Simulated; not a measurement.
A set of 12 reactions (ligand exchange), with CCSD(T)/CBS values in kJ/mol:

| reaction | ΔE |
| --- | --- |
| `CC(C)[SiH2]O` + HCl → `CC(C)[SiH2]Cl` + H₂O | -16.3 |
| `C[Si]C(C)C` + NH₃ → `C[Si]N` + `CCC` | -133.9 |
| `CCN([SiH3])c1ccccc1` + `O[CH2][AlH][Cl]` → `[SiH3]O[CH2][AlH][Cl]` + `CCNc1ccccc1` | -55.5 |
| `CC(C)(C)[CH2][In]([Cl])[Cl]` + `C[Si](C)(C)O` → `C[Si](C)(C)[O][In]([Cl])[Cl]` + `CC(C)(C)C` | -40.9 |
| `CN[SiH](P)S` + `N=C=O` → `O=C=NP` + `CN[SiH2]S` | 44.2 |
| `F[SiH](F)S[SiH2]Cl` + `S[Si](Cl)(Cl)Cl` → `Cl[SiH2]S[Si](Cl)(Cl)Cl` + `F[SiH](F)S` | -0.9 |
| `[NH2][Sn]([F])([F])[Cl]` + H–F → `[NH2][Sn]([F])([F])[F]` + HCl | 39.3 |
| `C=C[Si](N)(N)N` + HCl → `C=C[Si](N)(N)Cl` + NH₃ | -53.3 |
| `F[SiH](F)[SiH](F)F` + H₂S → `F[SiH](F)S` + `F[SiH2]F` | -97.7 |
| `O[BH][SnH2][OH]` + `[NH2][GaH2]` → `OB[NH][GaH2]` + `[OH][SnH3]` | -107.9 |
| `B[Se][GeH3]` + `BNCC=C` → `BN(B)CC=C` + `[GeH3][SeH]` | -6.5 |
| `[OH][SnH]([Cl])[CH2]F` + HBr → `[OH][SnH]([Cl])[Br]` + `CF` | -137.9 |

Calculated with an electronic-structure code (gas phase, PBE0-D4/def2-TZVP geometries, no zero-point term in ΔE). CCSD(T)/CBS adds triple-zeta CCSD(T) − MP2 to the extrapolated MP2 energy (def2 sets, frozen cores). This one scheme is used for every species. DFT in def2-TZVPP. B3LYP here is the variant with VWN-RPA as its local correlation; programs differ in this. Elements past krypton have def2 core potentials. For Br, Ga, Ge, In, Se, Sn outer-core shells are correlated without core-valence functions, which leaves a few kJ/mol of doubt a bond. Scalar relativity is left out up to krypton. Each species was taken in one conformer, which may not be the lowest. Close contacts that the SMILES don't draw, and that count in the energies: Ga···O 2.21 Å in `OB[NH][GaH2]`.

**Question.** Give the mean, mean absolute and largest difference (level minus CCSD(T)/CBS, kJ/mol) for: PBE0-D4, B3LYP-D4, ωB97X-V, ωB97M-V, B2PLYP, r2SCAN, B3LYP, HF/def2-TZVPP, SCS-MP2/def2-TZVPP, CCSD(T)/def2-TZVPP, HF/def2-QZVPP, SCS-MP2/def2-QZVPP, HF/CBS(def2), MP2/CBS(def2). (An estimate is asked.)

**Answer.** The program gave:
```csv
level,mean,mean absolute,largest
PBE0-D4,1.6,3.2,8.5
B3LYP-D4,-0.4,2.9,8.6
ωB97X-V,-1.8,4.0,-7.0
ωB97M-V,-1.8,3.5,-8.8
B2PLYP,-2.5,4.4,-12.5
r2SCAN,-1.7,4.1,-10.4
B3LYP,-2.3,6.9,-18.3
HF/def2-TZVPP,-11.0,14.0,-32.5
SCS-MP2/def2-TZVPP,-2.5,4.2,-11.6
CCSD(T)/def2-TZVPP,0.5,3.0,-8.5
HF/def2-QZVPP,-11.7,14.8,-33.8
SCS-MP2/def2-QZVPP,-3.1,3.5,-10.6
HF/CBS(def2),-11.8,15.0,-34.0
MP2/CBS(def2),-1.3,3.6,-10.0
```

The largest T1 diagnostic in the set is 0.018, for `N=C=O` (customary mark 0.02).

CCSD(T)/CBS is a level of theory with its own doubt, and the functionals carry their triple-zeta basis error, so these figures describe this set and don't rank the functionals.

Wall times of runs on species here (2 to 23 atoms): PBE0-D4/def2-TZVPP single point (44 runs), 0.15 to 15 s each on 2 to 4 threads, plus one NVIDIA H100 GPU for 7 of the runs; B97M-V/def2-TZVPP single point (40 runs), 0.45 to 19 s each on 2 to 4 threads, plus one NVIDIA H100 GPU for 5 of the runs; MP2/def2-QZVPP single point (33 runs), 4.5 to 45 s each on 2 to 4 threads, plus one NVIDIA H100 GPU for 8 of the runs; PBE0-D4/def2-TZVP vibrational analysis (35 runs), 0.8 s to 4.6 min each on 2 to 4 threads, plus one NVIDIA H100 GPU for one of the runs. They ran on various AMD EPYC, Arm Neoverse and Intel Xeon processors (where recorded). Some hosts and some GPUs were shared, and the program was a development build.
